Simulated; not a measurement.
A made-up structure of CHAlLiSi, doublet:

Li1  (-0.089, -0.563, 1.726)
Al2  (-1.043, -0.891, 0.354)
C3  (0.287, 0.251, -0.095)
Si4  (1.139, 1.722, -0.111)
H5  (2.401, 1.651, -0.963)
(Å)

It is relaxed with PBE-D4/def2-SVP and then PBE0-D4/def2-TZVP. Atoms count as bonded within 1.22 times the sum of their covalent radii (H–H: 0.88 Å). The end point is not checked to be a true minimum.

Q: Does its bonding change? (Judge from chemistry; the calculation decides.)

A: The calculation gives: Yes. Formed: Li1–Si4; broken: Li1–Al2.

Where it ends: The first stage lowers the energy by 2.87 eV in 16 steps. It ends as CHAlLiSi ([Al][C]1[Li][SiH]1):
```
atom    x (Å)    y (Å)    z (Å)
 Li1   0.5170   0.1475   2.3921
 Al2  -0.9405  -0.6437  -0.9367
  C3   0.0676   0.0058   0.5247
 Si4   1.3506   1.1012   0.1691
  H5   1.7006   1.5589  -1.2380
```

Labels in which every atom is bracketed show which atoms are joined, not bond orders.

For scale, one of the runs: PBE0-D4/def2-TZVP relaxation, 125 basis functions, launched by `dft run in.yaml --threads 2 --pin off --events-out ev --progress --plain --max-ram 4352MiB`. The run took about 31 s on 2 CPU threads of an Arm Neoverse V1 (shared host).
